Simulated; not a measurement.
Coulomb parameter of the 5f shell of the einsteinium ion Es2+ in the model configuration [Rn] 5f10 6d1, as a second difference U = [E(n + 0.5) + E(n - 0.5) - 2 E(n)] / (0.5)^2 with all orbitals relaxed. "Bare": the charge of the atom changes with n. "Screened": the 6d shell takes up the change at fixed total charge, which measures U(5f,5f) + U(6d,6d) - 2 U(5f,6d). Calculated with a radial shooting solver on a logarithmic mesh with Libxc functionals: scalar-relativistic Kohn-Sham, PBE, spin-unpolarised, spherical densities, finite nucleus; Fermi nuclear charge, rms radius 5.85 fm (estimated from 0.836 A^(1/3) + 0.57 fm).

case               configuration  E - E(n) (eV)
start              [Rn] 5f10 6d1          0.000
bare +0.5        [Rn] 5f10.5 6d1        -10.006
bare -0.5         [Rn] 5f9.5 6d1         13.568
screened +0.5  [Rn] 5f10.5 6d0.5         -4.082
screened -0.5   [Rn] 5f9.5 6d1.5          4.843

U(bare) = 14.248 eV, U(screened by 6d) = 3.042 eV, against the Slater integral F0(5f,5f) = 22.562 eV with frozen orbitals.

Cost: 5 timed runs behind this needed 0.19 to 0.2 s of wall time each (median 0.2 s), on one thread (processor not recorded).
